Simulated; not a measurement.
A set of 12 reactions (substitution), with CCSD(T)/CBS values in kJ/mol:

| reaction | ΔE |
| --- | --- |
| `NCC(F)F` + `OCF` → `FCOCC(F)F` + NH₃ | 11.5 |
| `C[CH2][Sn][Br]` + `CNCO` → `CN(C)CO` + `[CH3][Sn][Br]` | 5.9 |
| `CC1C=CCC1` + H–F → `FC1C=CCC1` + CH₄ | 26.0 |
| `CN[SiH](N)N` + `[OH][In]([OH])[OH]` → `C[O][In]([OH])[OH]` + `N[SiH](N)N` | 22.7 |
| `C#COC=N` + H₂S → `N=CS` + `C#CO` | 1.8 |
| `N[SiH2]CCF` + CH₃OH → `COCCF` + `N[SiH3]` | 73.9 |
| `C[C@H]1B[C@@H]1F` + H–F → `F[C@H]1B[C@@H]1F` + CH₄ | 73.1 |
| `OC([SiH3])Br` + H–F → `FC([SiH3])Br` + H₂O | 16.6 |
| `[SiH3]CO[SiH2]Cl` + NH₃ → `NCO[SiH2]Cl` + SiH₄ | 23.9 |
| `[GeH3][O]C[TeH]` + H–F → `FC[TeH]` + `[OH][GeH3]` | 9.3 |
| `CCCl` + H₂Te → `ClC[TeH]` + CH₄ | 4.7 |
| `[CH3][GaH][CH2]O` + `[OH][Mg][Cl]` → `C[O][Mg][Cl]` + `O[CH2][GaH2]` | 100.2 |

Program: an electronic-structure code. Geometries: PBE0-D4/def2-TZVP. ΔE: electronic, gas phase. CBS: MP2 limit from def2 TZ/QZ plus the TZ coupled-cluster correction, frozen cores. This one scheme is used for every species. DFT in def2-TZVPP. B3LYP here is the variant with VWN-RPA as its local correlation; programs differ in this. Elements past krypton have def2 core potentials. For Br, Ga, Ge, In, Mg, Sn, Te outer-core shells are correlated without core-valence functions, which leaves a few kJ/mol of doubt a bond. Scalar relativity is left out up to krypton. One conformer a species, not always the lowest.

Task: Give the mean, mean absolute and largest difference (level minus CCSD(T)/CBS, kJ/mol) for: PBE-D4, ωB97X-V, PBE, r2SCAN, PBE0, B3LYP, MP2/def2-TZVPP, SCS-MP2/def2-TZVPP, CCSD/def2-TZVPP, CCSD(T)/def2-TZVPP, HF/def2-QZVPP, MP2/def2-QZVPP, HF/CBS(def2), CCSD/CBS(def2). (An estimate is asked.)

Result: Computed: 
| level | mean | mean absolute | largest |
| --- | --- | --- | --- |
| PBE-D4 | -4.8 | 5.6 | -16.6 |
| ωB97X-V | -6.3 | 8.1 | -17.1 |
| PBE | -6.7 | 8.0 | -21.1 |
| r2SCAN | -6.3 | 7.3 | -21.3 |
| PBE0 | -4.5 | 6.8 | -14.6 |
| B3LYP | -9.2 | 10.6 | -28.0 |
| MP2/def2-TZVPP | 2.4 | 3.1 | 8.7 |
| SCS-MP2/def2-TZVPP | -1.7 | 2.3 | -6.9 |
| CCSD/def2-TZVPP | -2.1 | 4.2 | 9.2 |
| CCSD(T)/def2-TZVPP | -1.6 | 3.2 | 6.1 |
| HF/def2-QZVPP | -10.5 | 14.4 | -32.5 |
| MP2/def2-QZVPP | 3.3 | 4.3 | 10.4 |
| HF/CBS(def2) | -10.5 | 14.4 | -32.7 |
| CCSD/CBS(def2) | -0.5 | 1.4 | 3.1 |

The largest T1 diagnostic in the set is 0.017, for `[OH][In]([OH])[OH]` (customary mark 0.02).

CCSD(T)/CBS is a level of theory with its own doubt, and the functionals carry their triple-zeta basis error, so these figures describe this set and don't rank the functionals.

Wall times of runs on species here (2 to 16 atoms): PBE-D4/def2-TZVPP single point (42 runs), 0.2 to 6 s each on 2 to 4 threads, plus one NVIDIA H100 GPU for 2 of the runs; wB97X-V/def2-TZVPP single point (42 runs), 0.4 to 17 s each on 2 to 4 threads, plus one NVIDIA H100 GPU for 2 of the runs; PBE0-D4/def2-TZVP relaxation (42 runs), 0.6 s to 4.6 min each on 2 to 4 threads, plus one NVIDIA H100 GPU for 3 of the runs; PBE0-D4/def2-TZVP vibrational analysis (32 runs), 0.8 s to 7.9 min each on 2 to 4 threads, plus one NVIDIA H100 GPU for one of the runs. They ran on various AMD EPYC, Arm Neoverse and Intel Xeon processors (where recorded). Some hosts and some GPUs were shared with other jobs. The program was a development build.
